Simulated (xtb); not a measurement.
Relaxation of Al2(mu-Br)2Br4 (intended: bonds 8 Al–Br; every atom displaced at random, sigma 0.10 A). Method: GFN2-xTB as run in xtb 6.7.1.

```bash
xtb start.xyz --gfn 2 --chrg 0 --uhf 0 --ohess vtight --cycles 600 --iterations 500
```

```xyz
8

Al    -0.075549     1.299151    -1.090310
Al     0.097471    -1.392455     1.142587
Br    -1.476331     0.346578     0.394337
Br     0.550675     3.224249    -0.363786
Br    -0.870936     0.595127    -3.148230
Br     1.559748    -0.313574    -0.483963
Br     0.788515    -0.549108     3.135650
Br    -0.573561    -3.209902     0.413785
```

Output:

```
   -------------------------------------------------
          |                Calculation Setup                |
           -------------------------------------------------

          program call               : xtb start.xyz --gfn 2 --chrg 0 --uhf 0 --ohess vtight --cycles 600 --iterations 500
          coordinate file            : start.xyz


           -------------------------------------------------
          |                 G F N 2 - x T B                 |
           -------------------------------------------------

        Reference                      10.1021/acs.jctc.8b01176
      * Hamiltonian:
        H0-scaling (s, p, d)           1.850000    2.230000    2.230000
        zeta-weighting                 0.500000
      * Dispersion:
        s8                             2.700000
        a1                             0.520000
        a2                             5.000000
        s9                             5.000000
      * Repulsion:
        kExp                           1.500000    1.000000
        rExp                           1.000000
      * Coulomb:
        alpha                          2.000000
        third order                    shell-resolved
        anisotropic                    true
        a3                             3.000000
        a5                             4.000000
        cn-shift                       1.200000
        cn-exp                         4.000000
        max-rad                        5.000000


          ...................................................
          :                      SETUP                      :
          :.................................................:
          :  # basis functions                  80          :
          :  # atomic orbitals                  72          :
          :  # shells                           24          :
          :  # electrons                        48          :
          :  max. iterations                   500          :
          :  Hamiltonian                  GFN2-xTB          :
          :  restarted?                      false          :
          :  GBSA solvation                  false          :
          :  PC potential                    false          :
          :  electronic temp.          300.0000000     K    :
          :  accuracy                    1.0000000          :
          :  -> integral cutoff          0.2500000E+02      :
          :  -> integral neglect         0.1000000E-07      :
          :  -> SCF convergence          0.1000000E-05 Eh   :
          :  -> wf. convergence          0.1000000E-03 e    :
          :  Broyden damping             0.4000000          :
          :  net charge                          0          :
          :  unpaired electrons                  0          :
          ...................................................

 iter      E             dE          RMSdq      gap      omega  full diag
   1    -26.9064437 -0.269064E+02  0.147E+01    6.54       0.0  T
   2    -27.0945671 -0.188123E+00  0.114E+01    5.54       1.0  T
   3    -27.1103533 -0.157863E-01  0.435E+00    6.00       1.0  T
   4    -27.1267504 -0.163971E-01  0.362E+00    5.35       1.0  T
   5    -27.1368705 -0.101200E-01  0.119E+00    5.54       1.0  T
   6    -27.1373460 -0.475556E-03  0.858E-01    5.55       1.0  T
   7    -27.1370982  0.247803E-03  0.475E-01    5.54       1.0  T
   8    -27.1374073 -0.309062E-03  0.276E-01    5.61       1.0  T
   9    -27.1374710 -0.637737E-04  0.132E-01    5.61       1.0  T
  10    -27.1374493  0.217805E-04  0.117E-01    5.59       1.0  T
  11    -27.1374881 -0.388294E-04  0.599E-02    5.60       1.0  T
  12    -27.1374857  0.240066E-05  0.475E-02    5.60       1.0  T
  13    -27.1374908 -0.514762E-05  0.374E-02    5.61       1.0  T
  14    -27.1374935 -0.268648E-05  0.172E-02    5.61       2.1  T
  15    -27.1374923  0.121421E-05  0.267E-02    5.61       1.3  T
  16    -27.1374930 -0.704702E-06  0.144E-02    5.61       2.5  T
  17    -27.1374925  0.529649E-06  0.182E-02    5.61       1.9  T
  18    -27.1374938 -0.127883E-05  0.274E-03    5.61      12.9  T
  19    -27.1374937  0.725877E-07  0.514E-03    5.61       6.9  T
  20    -27.1374938 -0.102620E-06  0.636E-04    5.61      55.6  T
  21    -27.1374938  0.134339E-08  0.814E-04    5.61      43.4  T

   *** convergence criteria satisfied after 21 iterations ***

         #    Occupation            Energy/Eh            Energy/eV
      -------------------------------------------------------------
         1        2.0000           -0.9063507             -24.6631
       ...           ...                  ...                  ...
        18        2.0000           -0.4690556             -12.7637
        19        2.0000           -0.4684991             -12.7485
        20        2.0000           -0.4643430             -12.6354
        21        2.0000           -0.4629999             -12.5989
        22        2.0000           -0.4574804             -12.4487
[...]
                             3 Br   0.642     1 Al   0.122
     3  35 Br   1.476 --     2 Al   0.642     1 Al   0.642
     4  35 Br   1.417 --     1 Al   1.270
     5  35 Br   1.418 --     1 Al   1.271
     6  35 Br   1.477 --     1 Al   0.642     2 Al   0.642
     7  35 Br   1.417 --     2 Al   1.270
     8  35 Br   1.418 --     2 Al   1.271
 ---------------------------------------------------------------------------

Topologies differ in total number of bonds
Writing topology from bond orders to xtbtopo.mol

molecular dipole:
                 x           y           z       tot (Debye)
 q only:        0.003       0.003       0.004
   full:        0.001      -0.003      -0.003       0.010
molecular quadrupole (traceless):
                xx          xy          yy          xz          yz          zz
 q only:        4.850      -2.272      -2.486      -2.906      -1.064      -2.364
  q+dip:        7.480      -4.563      -3.593      -5.443      -4.868      -3.887
   full:        8.826      -6.574      -3.970      -7.499      -9.365      -4.856

           -------------------------------------------------
          |                Geometry Summary                 |
           -------------------------------------------------

      molecular mass/u    :      533.3842437
   center of mass at/Å    :       -0.0001176      -0.0001013      -0.0001139
  moments of inertia/u·Å² :        0.1818106E+04   0.2940527E+04   0.3775541E+04
rotational constants/cm⁻¹ :        0.9272084E-02   0.5732861E-02   0.4464958E-02

 * 4 selected distances

     #   Z          #   Z                                           value/Å
     1  13 Al       4  35 Br                                      2.2377853
Molecule has the following symmetry elements: (C2)
It seems to be the C2 point group
     1  13 Al       5  35 Br                                      2.2381984 (max)
     2  13 Al       7  35 Br                                      2.2377292 (min)
     2  13 Al       8  35 Br                                      2.2381772

 * 1 distinct bonds (by element types)

   Z      Z             #   av. dist./Å        max./Å        min./Å
  13 Al  35 Br          4     2.2379725     2.2381984     2.2377292

           -------------------------------------------------
          |               Frequency Printout                |
           -------------------------------------------------
 projected vibrational frequencies (cm⁻¹)
eigval :       -0.00    -0.00    -0.00    -0.00     0.00     0.00
eigval :        8.54    36.92    44.75    67.95    70.55    71.79
eigval :       83.06    99.76   102.95   114.72   136.81   179.51
eigval :      188.07   285.18   361.66   395.57   575.47   584.85
 reduced masses (amu)
   1: 75.79   2: 77.42   3: 75.40   4: 76.99   5: 76.53   6: 75.95   7: 79.90   8: 79.89
   9: 79.27  10: 76.28  11: 73.38  12: 77.48  13: 75.89  14: 52.26  15: 74.62  16: 69.82
  17: 59.61  18: 72.70  19: 76.00  20: 36.38  21: 45.42  22: 41.63  23: 35.95  24: 35.61
 IR intensities (km·mol⁻¹)
   1:  0.00   2:  0.00   3:  0.00   4:  0.00   5:  0.00   6:  0.00   7:  0.00   8:  0.00
   9:  0.01  10: 18.40  11:  0.09  12: 11.73  13:  9.22  14:  1.19  15: 12.59  16:  0.04
  17:  0.16  18: 41.79  19:  0.01  20:140.69  21:182.93  22:  0.07  23:  0.13  24:102.51
 Raman intensities (Ä⁴*amu⁻¹)
   1:  0.00   2:  0.00   3:  0.00   4:  0.00   5:  0.00   6:  0.00   7:  0.00   8:  0.00
   9:  0.00  10:  0.00  11:  0.00  12:  0.00  13:  0.00  14:  0.00  15:  0.00  16:  0.00
  17:  0.00  18:  0.00  19:  0.00  20:  0.00  21:  0.00  22:  0.00  23:  0.00  24:  0.00
 output can be read by thermo (or use thermo option).
 writing <g98.out> molden fake output.
 recommended (thermochemical) frequency scaling factor: 1.0
           -------------------------------------------------
          |             Thermodynamic Functions             |
           -------------------------------------------------

c2  symmetry found (for desy threshold:  0.10E+00) used in thermo

          ...................................................
          :                      SETUP                      :
          :.................................................:
          :  # frequencies                          18      :
          :  # imaginary freq.                       0      :
          :  linear?                             false      :
          :  only rotor calc.                    false      :
          :  symmetry                               c2      :
          :  rotational number                       2      :
          :  scaling factor                  1.0000000      :
          :  rotor cutoff                   50.0000000 cm⁻¹ :
          :  imag. cutoff                  -20.0000000 cm⁻¹ :
          :.................................................:

    mode    ω/cm⁻¹     T·S(HO)/kcal·mol⁻¹    T·S(FR)/kcal·mol⁻¹   T·S(vib)
   ------------------------------------------------------------------------
       1      8.54    -2.48173 (  0.09%)    -1.57976 ( 99.91%)    -1.58052
       2     36.92    -1.61526 ( 22.92%)    -1.14631 ( 77.08%)    -1.25381
       3     44.75    -1.50178 ( 39.08%)    -1.08939 ( 60.92%)    -1.25055
       4     67.95    -1.25579 ( 77.33%)    -0.96566 ( 22.67%)    -1.19001
       5     70.55    -1.23375 ( 79.85%)    -0.95454 ( 20.15%)    -1.17749
       6     71.79    -1.22351 ( 80.95%)    -0.94937 ( 19.05%)    -1.17129
       7     83.06    -1.13813 ( 88.39%)    -0.90619 ( 11.61%)    -1.11120
       8     99.76    -1.03131 ( 94.06%)    -0.85191 (  5.94%)    -1.02066
       9    102.95    -1.01304 ( 94.73%)    -0.84259 (  5.27%)    -1.00405
      10    114.72    -0.95034 ( 96.52%)    -0.81052 (  3.48%)    -0.94547
      11    136.81    -0.84913 ( 98.25%)    -0.75835 (  1.75%)    -0.84754
      12    179.51    -0.69572 ( 99.40%)    -0.67787 (  0.60%)    -0.69561
      13    188.07    -0.66987 ( 99.50%)    -0.66408 (  0.50%)    -0.66984
      14    285.18    -0.44793 ( 99.91%)    -0.54075 (  0.09%)    -0.44802
   ------------------------------------------------------------------------

   temp. (K)  partition function   enthalpy   heat capacity  entropy
                                   cal/mol     cal/K/mol   cal/K/mol   J/K/mol
 298.15  VIB  0.203E+08             7050.743     28.932     51.250
         ROT  0.543E+07              888.752      2.981     33.797
         INT  0.110E+15             7939.496     31.913     85.047
         TR   0.119E+29             1481.254      4.968     44.688
         TOT                        9420.7496    36.8813   129.7350   542.8110

       T/K    H(0)-H(T)+PV         H(T)/Eh          T*S/Eh         G(T)/Eh
   ------------------------------------------------------------------------
    298.15    0.150129E-01    0.227772E-01    0.616413E-01   -0.388641E-01
   ------------------------------------------------------------------------

         :::::::::::::::::::::::::::::::::::::::::::::::::::::
         ::                  THERMODYNAMIC                  ::
         :::::::::::::::::::::::::::::::::::::::::::::::::::::
         :: total free energy         -27.100653733571 Eh   ::
         ::.................................................::
         :: total energy              -27.061789650264 Eh   ::
         :: zero point energy           0.007764259768 Eh   ::
         :: G(RRHO) w/o ZPVE           -0.046628343074 Eh   ::
         :: G(RRHO) contrib.           -0.038864083307 Eh   ::
         :::::::::::::::::::::::::::::::::::::::::::::::::::::

optimized geometry written to: xtbopt.xyz


           -------------------------------------------------
          | TOTAL ENERGY              -27.061789650264 Eh   |
          | TOTAL ENTHALPY            -27.039012470363 Eh   |
          | TOTAL FREE ENERGY         -27.100653733571 Eh   |
          | GRADIENT NORM               0.000690854615 Eh/α |
          | HOMO-LUMO GAP               6.158038782964 eV   |
           -------------------------------------------------
```

xtb reports convergence, but the final gradient norm is 0.00069 Eh/bohr, too large for a stationary point.
